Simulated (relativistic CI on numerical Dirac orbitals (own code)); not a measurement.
# Electric-dipole transitions in Db51+

Computed by Dirac-Coulomb-Breit CI, KLI orbitals optimised for each configuration, a model potential for QED, unscaled Slater integrals (own radial code, finite nucleus).

Configurations in the expansion (outside the closed core [Ar] 3d10 4p6): 4s2 4d10 4f8, 4s2 4d9 4f9, 4s2 4d8 4f10, 4s2 4d10 4f7 5s, 4s2 4d10 4f6 5s2, 4s 4d10 4f9, 4s2 4d10 4f7 6s, 4d10 4f10, 4s2 4d10 4f7 7s, 4s 4d10 4f7 5s2. Levels of other configurations are missing.

| λ vac (nm) | Lower | Upper | A (s⁻¹) | log gf | S velocity/length |
| --- | --- | --- | --- | --- | --- |
| 2.6569 | 4s2 4d10 4f8 5G_6 [1] | 4s2 4d9 4f9 5G°_6 [390] | 3.42e+12 | 0.67 | 1.01 |
| 2.6615 | 4s2 4d10 4f8 5G_6 [1] | 4s2 4d9 4f9 5G°_6 [387] | 1.78e+12 | 0.39 | 1.01 |
| 2.6845 | 4s2 4d10 4f8 3F_4 [2] | 4s2 4d9 4f9 3F°_4 [375] | 5.19e+11 | -0.30 | 0.98 |
| 2.6949 | 4s2 4d10 4f8 3F_4 [2] | 4s2 4d9 4f9 3F°_4 [367] | 3.87e+12 | 0.58 | 1.00 |
| 2.6960 | 4s2 4d10 4f8 3P_2 [3] | 4s2 4d9 4f9 5P°_3 [397] | 7.98e+11 | -0.22 | 1.00 |
| 2.7111 | 4s2 4d10 4f8 3P_2 [3] | 4s2 4d9 4f9 3D°_2 [384] | 2.36e+12 | 0.11 | 0.99 |
| 2.7147 | 4s2 4d10 4f8 3P_2 [3] | 4s2 4d9 4f9 3D°_3 [382] | 1.20e+12 | -0.03 | 1.04 |
| 2.7208 | 4s2 4d10 4f8 3P_2 [3] | 4s2 4d9 4f9 3D°_2 [377] | 1.43e+12 | -0.10 | 1.00 |
| 2.7293 | 4s2 4d10 4f8 3F_4 [2] | 4s2 4d9 4f9 5G°_5 [339] | 8.33e+11 | 0.01 | 1.09 |
| 2.7344 | 4s2 4d10 4f8 3F_4 [2] | 4s2 4d9 4f9 3G°_5 [337] | 1.86e+12 | 0.36 | 1.08 |
| 2.7775 | 4s2 4d10 4f8 5G_6 [1] | 4s2 4d9 4f9 5H°_7 [318] | 1.41e+12 | 0.39 | 1.12 |
| 2.8504 | 4s2 4d10 4f8 3M_10 [10] | 4s2 4d9 4f9 3N°_11 [376] | 7.90e+11 | 0.35 | 1.28 |
| 2.8526 | 4s2 4d10 4f8 3L_9 [14] | 4s2 4d9 4f9 3M°_10 [394] | 3.53e+11 | -0.04 | 1.24 |
| 2.8559 | 4s2 4d10 4f8 5G_6 [1] | 4s2 4d9 4f9 5H°_7 [308] | 6.28e+11 | 0.06 | 1.19 |
| 2.8570 | 4s2 4d10 4f8 7F_5 [5] | 4s2 4d9 4f9 7F°_6 [345] | 2.90e+11 | -0.34 | 1.09 |
| 2.8578 | 4s2 4d10 4f8 7F_6 [6] | 4s2 4d9 4f9 3I°_7 [348] | 3.02e+11 | -0.26 | 1.16 |
| 2.8659 | 4s2 4d10 4f8 7F_5 [5] | 4s2 4d9 4f9 5H°_6 [338] | 2.28e+11 | -0.44 | 1.12 |
| 2.8664 | 4s2 4d10 4f8 3L_9 [14] | 4s2 4d9 4f9 3M°_10 [385] | 2.97e+11 | -0.11 | 1.25 |
| 2.8677 | 4s2 4d10 4f8 3K_8 [12] | 4s2 4d9 4f9 3L°_9 [378] | 4.90e+11 | 0.06 | 1.19 |
| 2.8904 | 4s2 4d10 4f8 3L_9 [14] | 4s2 4d9 4f9 3M°_10 [368] | 3.17e+11 | -0.08 | 1.24 |

Terms are leading LS components. Brackets give the number of a level in order of energy, since labels repeat. The list gives strong lines, with weight on those to low levels, among the lowest 400 of 9810 levels, so that lines to higher ones, which can be the strongest, are missing. Levels whose partners in the same complex of configurations lie outside the list can be far off, and so can their lines. Rates are taken at the computed energies, electric ones in the length gauge. A velocity-to-length ratio far from 1 marks an uncertain rate.

At this charge energies of transitions that change n are usually good to better than 1 %, and those within a shell (Δn = 0) to a few per cent.

LS names give the leading component of a level, which can be under half, so a name can repeat, a term be missing and a line seem to break the LS rules.

Timing: the run behind this took 21 s of wall time on one thread (processor not recorded).
